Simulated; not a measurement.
Results of a calculation; reference values are marked as such.
Problem. These are the eigenvalues of the occupied orbitals of an atom or ion with whole-number occupations (eV). Level of theory: Dirac Kohn-Sham, LB94 model potential, spin-unpolarised, spherical densities, finite nucleus; Fermi nuclear charge, rms radius of each element as measured or else 0.836 A^(1/3) + 0.57 fm (a radial shooting solver on a logarithmic mesh with Libxc functionals).

orbital  eigenvalue
1s1/2     -130812.4
2s1/2     -26524.93
2p1/2     -25736.39
2p3/2     -20961.61
3s1/2     -8301.279
3p1/2     -7934.260
3p3/2     -6810.207
3d3/2     -6225.680
3d5/2     -6002.600
4s1/2     -3498.527
4p1/2     -3331.163
4p3/2     -2993.985
4d3/2     -2728.887
4d5/2     -2663.600
4f5/2     -2337.510

Which element is it, and in what charge state? The configuration may be excited. Open shells, if any, fill j = l - 1/2 first.

Solution. Z = 96, curium, charge +46: Cm46+ in [Kr] 4d10 4f4. The list shows which subshells hold electrons but not how many an open one holds; the 1s level, -4807.3 hartree, gives Z - s = 98.1 by -(Z - s)^2/2, which with screening and relativity narrows Z to a few neighbours, and the depths of the outer levels then fix element, charge and occupations together.

The run behind this took 0.15 s on one thread (processor not recorded).
